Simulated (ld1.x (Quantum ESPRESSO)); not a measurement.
# PBE TM dataset for radium, scalar-relativistic all-electron reference.

- Element: radium
- Generator: ld1.x (Quantum ESPRESSO) 7.5
- Type: norm-conserving Troullier–Martins (Kleinman–Bylander form)
- Functional: PBE
- Relativity: scalar-relativistic
- Frozen core: [Xe] 4f14 5d10 6s2
- Valence charge: 8
- Reference configuration: 6p6 6d0 7s0 7p0 (charge +2)
- Partial waves: 7s (bound, empty): rc 2.95 bohr; 6p (bound): rc 3.00 bohr; 6d (bound, empty): rc 4.20 bohr
- Local potential: all-electron potential smoothed inside 2.35 bohr (lloc = -1)
- Core correction: none

Poles of the logarithmic derivatives, all-electron (AE) and pseudo (PS). s: poles at -0.4, 2.7 (AE) and -0.4, 0.6, 3.6 (PS) Ry. p: poles at -2.1, 0.4, 3.7 (AE) and -2.1, 0.2, 2.5 (PS) Ry. d: poles at -0.7, 1.7 (AE) and -0.7, 1.4, 3.9 (PS) Ry. Test radius 4.56 bohr.

- Cutoffs needed: 12 Ry and 18 Ry (the cutoffs (Ry, on a coarse ladder) from which the occupation-weighted sum of valence levels, in a spherical-Bessel basis at the reference potential, stays within 10 and 1 mRy of its value at 400 Ry)
- Ghost test: ghost state, extra bound levels that the all-electron valence spectrum of the same l lacks: s at -49.9 eV; a true bound ghost makes a file unfit for plane-wave use (spherical-Bessel basis up to 400 Ry, 20 bohr box)
- Largest excitation error: +90 meV (all-electron minus pseudo) for 6p6 6d0 7s0 7p2, out of 7 test configurations

The run behind this took 2.1 s of wall time on one thread (processor not recorded).
